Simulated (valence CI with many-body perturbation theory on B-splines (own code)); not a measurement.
# E1 line list for Ac⁸¹⁺

Method: valence CI with perturbative core correlation (CI+MBPT): six valence electrons over a frozen Dirac-Fock core [He], a basis of 9 s, 9 p, 8 d, 6 f, 3 g, 1 h functions for each j, with the one-electron correlation potential Σ1 (screened to all orders), the two-electron term Σ2, the three-electron term Σ3, Breit, model QED; selected single and double excitations, second order for the rest, scaled by the run's own slope (own B-spline code, finite nucleus).

The last digits are not significant, and no measured levels were compared; by estimate large intervals hold to a few tenths of a per cent, small ones and those within an open d or f shell to about a per cent. Among the levels kept, up to 1900 cm⁻¹ of a level comes from second order outside the variational space, and about a tenth of that is noise between levels of different J, which matters for small intervals.

Lines 51 to 100 of 229 in falling wavelength, among levels below 16701 eV, chosen from the strongest by gf and those to the six lowest levels. Wavelengths and rates use the calculated energies. Electric multipoles are in the length gauge with retardation, E1 and E2 with the static RPA response of the core. Weak lines are less certain than strong ones. Lines between different terms over intervals too small for the method are left out, as are lines whose strength nearly cancels. The highest levels of a list are the least certain.

Levels are named by their leading jj configuration (3d3/2^4 stands for four electrons in 3d with j = 3/2), which in mixed levels can hold well under half, so a name can repeat and another be missing. Letters in brackets count levels of one name in rising energy.

```
λ vac (Å)                               Upper                               Lower   A (s⁻¹)  S (a.u.) with core polarisation  S without
    30.43      (2s 2p1/2^2 2p3/2^2 3p1/2) J=3  (2s^2 2p1/2 2p3/2^2 3p1/2) J=2 [b]  1.64e+10                         1.60e-03   1.60e-03
    30.39  (2s 2p1/2^2 2p3/2^2 3p1/2) J=2 [a]  (2s^2 2p1/2 2p3/2^2 3p1/2) J=2 [b]  1.19e+10                         8.27e-04   8.28e-04
    30.11      (2s^2 2p1/2^2 2p3/2 3d5/2) J=3      (2s^2 2p1/2^2 2p3/2 3p3/2) J=3  7.58e+10                         7.15e-03   7.15e-03
    28.93      (2s^2 2p1/2^2 2p3/2 3d5/2) J=1      (2s^2 2p1/2^2 2p3/2 3p3/2) J=1  2.15e+11                         7.71e-03   7.71e-03
    27.40         (2s 2p1/2^2 2p3/2^2 3s) J=3         (2s^2 2p1/2 2p3/2^2 3s) J=3  2.74e+10                         1.95e-03   1.95e-03
    26.63  (2s 2p1/2^2 2p3/2^2 3p1/2) J=1 [a]      (2s^2 2p1/2 2p3/2^2 3p1/2) J=0  2.79e+10                         7.79e-04   7.80e-04
    26.52      (2s 2p1/2^2 2p3/2^2 3p1/2) J=3      (2s^2 2p1/2 2p3/2^2 3p1/2) J=3  2.97e+10                         1.91e-03   1.91e-03
    26.49  (2s 2p1/2^2 2p3/2^2 3p1/2) J=2 [a]      (2s^2 2p1/2 2p3/2^2 3p1/2) J=3  7.00e+09                         3.21e-04   3.21e-04
    26.07         (2s 2p1/2^2 2p3/2^2 3s) J=3     (2s^2 2p1/2 2p3/2^2 3s) J=2 [a]  2.85e+10                         1.74e-03   1.75e-03
    25.81     (2s 2p1/2^2 2p3/2^2 3s) J=2 [a]     (2s^2 2p1/2 2p3/2^2 3s) J=2 [b]  2.40e+10                         1.02e-03   1.02e-03
    25.71      (2s 2p1/2^2 2p3/2^2 3p1/2) J=3  (2s^2 2p1/2 2p3/2^2 3p1/2) J=2 [a]  2.43e+10                         1.43e-03   1.43e-03
    25.68  (2s 2p1/2^2 2p3/2^2 3p1/2) J=2 [a]  (2s^2 2p1/2 2p3/2^2 3p1/2) J=2 [a]  3.24e+10                         1.36e-03   1.36e-03
    25.29  (2s 2p1/2^2 2p3/2^2 3p1/2) J=2 [a]  (2s^2 2p1/2 2p3/2^2 3p1/2) J=1 [a]  5.09e+10                         2.03e-03   2.03e-03
    24.79     (2s 2p1/2^2 2p3/2^2 3s) J=2 [a]     (2s^2 2p1/2 2p3/2^2 3s) J=1 [a]  3.81e+10                         1.43e-03   1.44e-03
    24.04     (2s 2p1/2^2 2p3/2^2 3s) J=2 [a]     (2s^2 2p1/2 2p3/2^2 3s) J=2 [a]  1.49e+09                         5.11e-05   5.11e-05
    23.93     (2s 2p1/2^2 2p3/2^2 3s) J=1 [a]     (2s^2 2p1/2 2p3/2^2 3s) J=1 [b]  6.08e+10                         1.23e-03   1.23e-03
    23.77     (2s 2p1/2^2 2p3/2^2 3s) J=1 [a]         (2s^2 2p1/2 2p3/2^2 3s) J=0  1.60e+10                         3.18e-04   3.18e-04
    23.29            (2s 2p1/2^2 2p3/2^3) J=2            (2s^2 2p1/2 2p3/2^3) J=2  6.22e+10                         1.94e-03   1.94e-03
    23.25  (2s 2p1/2^2 2p3/2^2 3p1/2) J=1 [a]  (2s^2 2p1/2 2p3/2^2 3p1/2) J=1 [b]  6.87e+10                         1.28e-03   1.28e-03
    23.18      (2s 2p1/2^2 2p3/2^2 3p1/2) J=0  (2s^2 2p1/2 2p3/2^2 3p1/2) J=1 [b]  1.63e+11                         1.00e-03   1.00e-03
    22.67  (2s 2p1/2^2 2p3/2^2 3p1/2) J=1 [b]  (2s^2 2p1/2 2p3/2^2 3p1/2) J=2 [b]  5.29e+10                         9.13e-04   9.14e-04
    22.62  (2s 2p1/2^2 2p3/2^2 3p1/2) J=2 [b]  (2s^2 2p1/2 2p3/2^2 3p1/2) J=2 [b]  2.05e+10                         5.86e-04   5.87e-04
    22.58              (2s 2p1/2 2p3/2^4) J=1                  (2s^2 2p3/2^4) J=0  8.01e+10                         1.37e-03   1.37e-03
    22.55            (2s 2p1/2^2 2p3/2^3) J=2            (2s^2 2p1/2 2p3/2^3) J=1  7.04e+10                         1.99e-03   1.99e-03
    21.82         (2s 2p1/2^2 2p3/2^2 3s) J=0     (2s^2 2p1/2 2p3/2^2 3s) J=1 [b]  1.02e+11                         5.24e-04   5.24e-04
    20.85     (2s 2p1/2^2 2p3/2^2 3s) J=1 [b]     (2s^2 2p1/2 2p3/2^2 3s) J=2 [b]  8.38e+10                         1.12e-03   1.13e-03
    20.38  (2s 2p1/2^2 2p3/2^2 3p1/2) J=2 [b]      (2s^2 2p1/2 2p3/2^2 3p1/2) J=3  1.40e+11                         2.93e-03   2.93e-03
    20.18     (2s 2p1/2^2 2p3/2^2 3s) J=1 [b]     (2s^2 2p1/2 2p3/2^2 3s) J=1 [a]  2.54e+10                         3.10e-04   3.10e-04
    20.11     (2s 2p1/2^2 2p3/2^2 3s) J=2 [b]         (2s^2 2p1/2 2p3/2^2 3s) J=3  1.08e+11                         2.16e-03   2.16e-03
    19.94  (2s 2p1/2^2 2p3/2^2 3p1/2) J=1 [b]  (2s^2 2p1/2 2p3/2^2 3p1/2) J=2 [a]  6.27e+10                         7.36e-04   7.37e-04
    19.90  (2s 2p1/2^2 2p3/2^2 3p1/2) J=2 [b]  (2s^2 2p1/2 2p3/2^2 3p1/2) J=2 [a]  1.87e+10                         3.64e-04   3.64e-04
    19.70  (2s 2p1/2^2 2p3/2^2 3p1/2) J=1 [b]  (2s^2 2p1/2 2p3/2^2 3p1/2) J=1 [a]  2.92e+10                         3.30e-04   3.31e-04
    19.68     (2s 2p1/2^2 2p3/2^2 3s) J=1 [b]     (2s^2 2p1/2 2p3/2^2 3s) J=2 [a]  5.20e+09                         5.87e-05   5.88e-05
    19.38     (2s 2p1/2^2 2p3/2^2 3s) J=2 [b]     (2s^2 2p1/2 2p3/2^2 3s) J=2 [a]  2.55e+10                         4.58e-04   4.58e-04
    19.28            (2s 2p1/2^2 2p3/2^3) J=1            (2s^2 2p1/2 2p3/2^3) J=2  1.80e+11                         1.91e-03   1.91e-03
    19.18               (2p1/2^2 2p3/2^4) J=0              (2s 2p1/2 2p3/2^4) J=1  5.50e+11                         1.92e-03   1.92e-03
    18.76            (2s 2p1/2^2 2p3/2^3) J=1            (2s^2 2p1/2 2p3/2^3) J=1  4.36e+10                         4.26e-04   4.27e-04
    11.11      (2s^2 2p1/2^2 2p3/2 3d3/2) J=2      (2s^2 2p1/2^2 2p3/2 3p1/2) J=2  3.28e+12                         1.11e-02   1.11e-02
    11.11      (2s^2 2p1/2^2 2p3/2 3d3/2) J=2      (2s^2 2p1/2^2 2p3/2 3p1/2) J=1  3.34e+12                         1.13e-02   1.13e-02
    11.07      (2s^2 2p1/2^2 2p3/2 3p3/2) J=1         (2s^2 2p1/2^2 2p3/2 3s) J=1  7.92e+12                         1.59e-02   1.59e-02
    11.02      (2s^2 2p1/2^2 2p3/2 3d3/2) J=3      (2s^2 2p1/2^2 2p3/2 3p1/2) J=2  6.78e+12                         3.13e-02   3.13e-02
    10.97      (2s^2 2p1/2^2 2p3/2 3p3/2) J=3         (2s^2 2p1/2^2 2p3/2 3s) J=2  9.93e+12                         4.52e-02   4.52e-02
    10.96      (2s^2 2p1/2^2 2p3/2 3d3/2) J=1      (2s^2 2p1/2^2 2p3/2 3p1/2) J=2  1.20e+12                         2.35e-03   2.35e-03
    10.96      (2s^2 2p1/2^2 2p3/2 3d3/2) J=1      (2s^2 2p1/2^2 2p3/2 3p1/2) J=1  5.70e+12                         1.11e-02   1.11e-02
    10.95      (2s^2 2p1/2^2 2p3/2 3p3/2) J=1         (2s^2 2p1/2^2 2p3/2 3s) J=2  1.70e+12                         3.32e-03   3.32e-03
    10.89      (2s^2 2p1/2^2 2p3/2 3d3/2) J=0      (2s^2 2p1/2^2 2p3/2 3p1/2) J=1  7.05e+12                         4.49e-03   4.49e-03
    10.71      (2s^2 2p1/2^2 2p3/2 3p3/2) J=2         (2s^2 2p1/2^2 2p3/2 3s) J=1  5.49e+12                         1.66e-02   1.66e-02
    10.60      (2s^2 2p1/2^2 2p3/2 3p3/2) J=2         (2s^2 2p1/2^2 2p3/2 3s) J=2  5.45e+12                         1.60e-02   1.60e-02
    10.40      (2s^2 2p1/2^2 2p3/2 3p3/2) J=0         (2s^2 2p1/2^2 2p3/2 3s) J=1  1.19e+13                         6.62e-03   6.62e-03
    9.135      (2s^2 2p1/2^2 2p3/2 3d5/2) J=2      (2s^2 2p1/2^2 2p3/2 3p1/2) J=2  9.33e+09                         1.76e-05   1.76e-05
```

Timing: the calculation behind this took 4 min (wall time) on one thread of Intel Xeon at 2.3 GHz. The host was shared with other jobs, which can slow a run.
